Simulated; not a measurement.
Program: an electronic-structure code. Geometries: PBE0-D4/def2-TZVP. ΔE: electronic, gas phase. CBS: MP2 limit from def2 TZ/QZ plus the TZ coupled-cluster correction, frozen cores. DFT in def2-TZVPP. B3LYP here is the variant with VWN-RPA as its local correlation; programs differ in this. HSE06 is defined as in plane-wave codes. For Ga outer-core shells are correlated without core-valence functions, which leaves a few kJ/mol of doubt a bond. Scalar relativity is left out up to krypton. One conformer a species, not always the lowest.

`FCOB[SiH3]` + `O[BH][GaH2]` → `[SiH3][BH][GaH2]` + `OBOCF`  (redistribution)

`FCOB[SiH3]`:

Cartesian coordinates in Å:
```
F 0.584 0.192 -2.020
C -0.177 1.096 -1.334
O 0.459 1.431 -0.143
B 0.564 0.551 0.883
Si -0.177 -1.343 0.934
H -1.153 0.638 -1.148
H -0.259 2.002 -1.935
H 1.176 0.971 1.826
H 0.969 -2.288 0.819
H -0.827 -1.576 2.253
H -1.160 -1.674 -0.135
```

`O[BH][GaH2]`:

```xyz
7

O     1.665   -0.327   -0.251
B     0.605    0.363    0.236
Ga   -1.339   -0.311   -0.188
H     2.516    0.050   -0.010
H     0.822    1.349    0.902
H    -2.154    0.187   -1.445
H    -2.115   -1.310    0.756
```

`[SiH3][BH][GaH2]`:

```xyz
9

Si   -0.791    0.992    0.973
B     0.640    0.366   -0.287
Ga    0.674   -1.484   -1.186
H    -2.046    0.191    0.938
H    -1.150    2.426    0.782
H    -0.198    0.839    2.337
H     1.542    1.138   -0.464
H     0.039   -1.715   -2.609
H     1.290   -2.752   -0.484
```

`OBOCF`:

```xyz
9

O     1.006   -1.446    1.463
B     0.205   -0.927    0.511
O     0.215    0.426    0.291
C    -0.521    0.974   -0.740
F     0.259    1.061   -1.862
H     1.551   -0.780    1.895
H    -0.514   -1.652   -0.112
H    -0.812    1.988   -0.457
H    -1.390    0.356   -0.988
```

| level | ΔE (kJ/mol) | difference from CCSD(T)/CBS |
| --- | --- | --- |
| LDA (SPW92) | -26.5 | 1.0 |
| PBE-D4 | -24.2 | 3.3 |
| revPBE-D4 | -22.5 | 5.0 |
| BLYP-D4 | -21.7 | 5.8 |
| r2SCAN-D4 | -31.3 | -3.8 |
| B97M-V | -34.6 | -7.1 |
| PBE0-D4 | -27.8 | -0.3 |
| B3LYP-D4 | -25.1 | 2.4 |
| r2SCANh-D4 | -31.8 | -4.3 |
| BHLYP-D4 | -30.3 | -2.8 |
| CAM-B3LYP-D4 | -24.9 | 2.6 |
| ωB97X-V | -23.7 | 3.8 |
| ωB97M-V | -24.0 | 3.5 |
| B2PLYP | -26.2 | 1.3 |
| PBE-QIDH | -29.6 | -2.1 |
| PBE | -25.1 | 2.4 |
| revPBE | -25.5 | 2.0 |
| BLYP | -23.9 | 3.6 |
| r2SCAN | -31.5 | -4.0 |
| PBE0 | -28.5 | -1.0 |
| B3LYP | -26.6 | 0.9 |
| r2SCAN0 | -32.8 | -5.3 |
| HSE06 | -28.7 | -1.2 |
| BHLYP | -30.6 | -3.1 |
| CAM-B3LYP | -25.6 | 1.9 |
| LC-ωPBE | -25.8 | 1.7 |
| RPA@PBE/def2-TZVPP | -18.3 | 9.2 |
| HF/def2-SVP | -38.2 | -10.7 |
| MP2/def2-SVP | -25.7 | 1.8 |
| CCSD/def2-SVP | -26.2 | 1.3 |
| CCSD(T)/def2-SVP | -23.6 | 3.9 |
| HF/def2-TZVPP | -36.6 | -9.1 |
| MP2/def2-TZVPP | -26.6 | 0.9 |
| SCS-MP2/def2-TZVPP | -25.1 | 2.4 |
| CCSD/def2-TZVPP | -28.5 | -1.0 |
| HF/def2-QZVPP | -36.6 | -9.1 |
| MP2/def2-QZVPP | -27.4 | 0.1 |
| SCS-MP2/def2-QZVPP | -26.0 | 1.5 |
| MP2/CBS(def2) | -27.9 | -0.4 |
| CCSD/CBS(def2) | -29.8 | -2.3 |
| CCSD(T)/CBS | -27.5 | 0 |

Largest T1 diagnostic among the species: 0.015.

In def2-TZVPP, CCSD(T) changes the Hartree–Fock value by +10.4 kJ/mol (the triples alone add +2.3 kJ/mol) and MP2 changes it by +10.0 kJ/mol. Leaving LDA and LC-ωPBE aside and taking each functional with its dispersion term where it has one, the values spread over 12.9 kJ/mol, from B97M-V to BLYP-D4.

CCSD(T)/CBS has its own doubt, a few kJ/mol and more with outer-core shells, so smaller differences from it don't rank the levels.

Wall-clock times of runs on species here (7 to 11 atoms): revPBE-D4/def2-TZVPP single point (4 runs), 0.95 to 4.1 s each; PBE0-D4/def2-TZVPP single point (4 runs), 1.3 to 7.5 s each; r2SCANh-D4/def2-TZVPP single point (4 runs), 1.8 to 11 s each; CCSD(T)/def2-SVP single point (4 runs), 1.6 to 12 s each; MP2/def2-QZVPP single point (4 runs), 9 to 54 s each; PBE0-D4/def2-TZVP vibrational analysis (4 runs), 43 s to 2.7 min each. They ran on 2 to 4 threads of various AMD EPYC, Arm Neoverse and Intel Xeon processors. The hosts were shared, so the times are rough. The program was a development build.
